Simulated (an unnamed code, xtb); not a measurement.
**CH2KLiN−: which of two structures lies lower**

We compare X, a singlet given by its coordinates, with Y, a singlet given by its coordinates. Both are isolated ions in the gas phase, relaxed with PBE0-D3(BJ)/def2-SVPD.

X (Å):

```xyz
6

C     0.0000    0.0000   -0.1547
K     0.0000    0.0000   -3.0062
Li    0.0000    0.0000    2.9357
N     0.0000    0.0000    1.0159
H     0.0000    0.0000    4.6218
H     0.0000    0.0000   -5.4126
```

Close contacts (Å): C1–K2 2.85, C1–N4 1.17, Li3–N4 1.92, K2–H6 2.41, Li3–H5 1.69.

Y (Å):

```json
{"atom": "C", "x (Å)": "0.0000", "y (Å)": "0.0000", "z (Å)": "-0.9103"}
{"atom": "K", "x (Å)": "0.0000", "y (Å)": "0.0000", "z (Å)": "2.9377"}
{"atom": "Li", "x (Å)": "0.0000", "y (Å)": "0.0000", "z (Å)": "-2.9755"}
{"atom": "N", "x (Å)": "0.0000", "y (Å)": "0.0000", "z (Å)": "0.2586"}
{"atom": "H", "x (Å)": "0.0000", "y (Å)": "0.0000", "z (Å)": "-4.6601"}
{"atom": "H", "x (Å)": "0.0000", "y (Å)": "0.0000", "z (Å)": "5.3495"}
```

Close contacts (Å): C1–Li3 2.07, C1–N4 1.17, K2–N4 2.68, K2–H6 2.41, Li3–H5 1.68.

Task: Which of the two would you expect CCSD(T)/def2-SVPD + ΔMP2/def2-TZVPPD electronic energies to favour?

Result: Too close to call at this level: CCSD(T)/def2-SVPD + ΔMP2/def2-TZVPPD gives E(Y) − E(X) = +0.019 eV.

How the difference moves with the method:

```tsv
level	geometry	E(Y) − E(X) (eV)	departure from the last row (eV)	job, with rough time for the two
PBE0-D3(BJ)/def2-SVPD	PBE0-D3(BJ)/def2-SVPD	+0.010	−0.009	optimisation, 4 min
HF/def2-SVPD	PBE0-D3(BJ)/def2-SVPD	+0.028	+0.009	part of the CCSD(T) run
MP2/def2-SVPD	PBE0-D3(BJ)/def2-SVPD	+0.011	−0.007	part of the CCSD(T) run
CCSD(T)/def2-SVPD	PBE0-D3(BJ)/def2-SVPD	+0.030	+0.012	single point
CCSD(T)/def2-SVPD + ΔMP2/def2-TZVPPD	PBE0-D3(BJ)/def2-SVPD	+0.019		single point, 18 s
```

The largest departure from CCSD(T)/def2-SVPD + ΔMP2/def2-TZVPPD is that of CCSD(T)/def2-SVPD, 0.012 eV. Levels run at GFN2-xTB geometries aren't shown. The last row adds to CCSD(T) the change of the MP2 difference between the two basis sets, here −0.012 eV.

With harmonic frequencies from PBE0-D3(BJ)/def2-SVPD (ideal gas, rigid rotor, one conformer each, 298.15 K, 1 atm): on the last row, ΔE + ΔZPE = +0.025 eV. A mode under 50 cm⁻¹ makes harmonic enthalpies and free energies unreliable, so none is given.

The correlated steps freeze 7 core orbitals; the last core shell of K and Li is correlated, in a basis made for valence electrons. Run with the unnamed code; the last row on 1 thread of Arm Neoverse V1 on a shared host.

Hardware: 14 timed runs behind this (inputs of 6 atoms), on one thread of Arm Neoverse V1. The machines were shared with other jobs. The unnamed code was a development build.
